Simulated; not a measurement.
`C[B]([InH2])CF` → `C[BH][InH2]` + `[CH]F`  (formal loss of a carbene)

Isolated molecules relaxed with PBE0-D4/def2-TZVP; ΔE leaves out vibrations. CCSD(T)/CBS adds triple-zeta CCSD(T) − MP2 to the extrapolated MP2 energy (def2 sets, frozen cores). This one scheme is used for every species. DFT in def2-TZVPP. B3LYP here is the variant with VWN-RPA as its local correlation; programs differ in this. HSE06 is defined as in plane-wave codes. Elements past krypton have def2 core potentials. For In outer-core shells are correlated without core-valence functions, which leaves a few kJ/mol of doubt a bond. One conformer a species, not always the lowest.

Question: Is it downhill or uphill in electronic energy at CCSD(T)/CBS, and by how much? (Estimate.)

Answer: The calculation gave: Uphill: ΔE = +4.33 eV.

Question: What do these levels give: B3LYP-D4, HSE06-D4, ωB97X-V, r2SCAN, CAM-B3LYP, LC-ωPBE, MP2/def2-SVP, CCSD(T)/def2-SVP, CCSD(T)/def2-TZVPP, HF/CBS(def2), MP2/CBS(def2), CCSD/CBS(def2)? (Best estimate.)

Answer: Computed: B3LYP-D4 4.34, HSE06-D4 4.58, ωB97X-V 4.38, r2SCAN 4.55, CAM-B3LYP 4.35, LC-ωPBE 4.53, MP2/def2-SVP 4.56, CCSD(T)/def2-SVP 4.27, CCSD(T)/def2-TZVPP 4.25, HF/CBS(def2) 3.76, MP2/CBS(def2) 4.63, CCSD/CBS(def2) 4.29 eV.

Question: What do rigid-rotor, harmonic-oscillator terms from PBE0-D4/def2-TZVP frequencies (298.15 K, 1 bar) make of the CCSD(T)/CBS value? (An estimate is asked.)

Answer: The calculation gave: ΔZPE = -0.25 eV, ΔH = +4.12 eV, ΔS = 164 J/(mol·K), ΔG = +3.61 eV.

Largest T1 diagnostic among the species: 0.018.

From BLYP to BHLYP (50 % exact exchange), in def2-TZVPP and without D4, ΔE moves by +0.22 eV. In def2-TZVPP, CCSD(T) changes the Hartree–Fock value by +0.48 eV (the triples alone add +0.04 eV) and MP2 changes it by +0.77 eV.

Wall times of runs on species here (3 to 12 atoms): LC-wPBE/def2-TZVPP single point (3 runs), 0.96 to 3.4 s each; PBE0-D4/def2-TZVPP single point (3 runs), 0.71 to 3.5 s each; B3LYP-D4/def2-TZVPP single point (3 runs), 0.76 to 6 s each; wB97X-V/def2-TZVPP single point (3 runs), 1.5 to 9 s each; PBE0-D4/def2-TZVP relaxation (3 runs), 6 to 66 s each; PBE0-D4/def2-TZVP vibrational analysis (3 runs), 5.5 s to 3.6 min each. They ran on 2 to 4 threads of Arm Neoverse V2 or Intel Xeon Platinum 8175M (where recorded). Some hosts were shared, so the times are rough. The program was a development build.
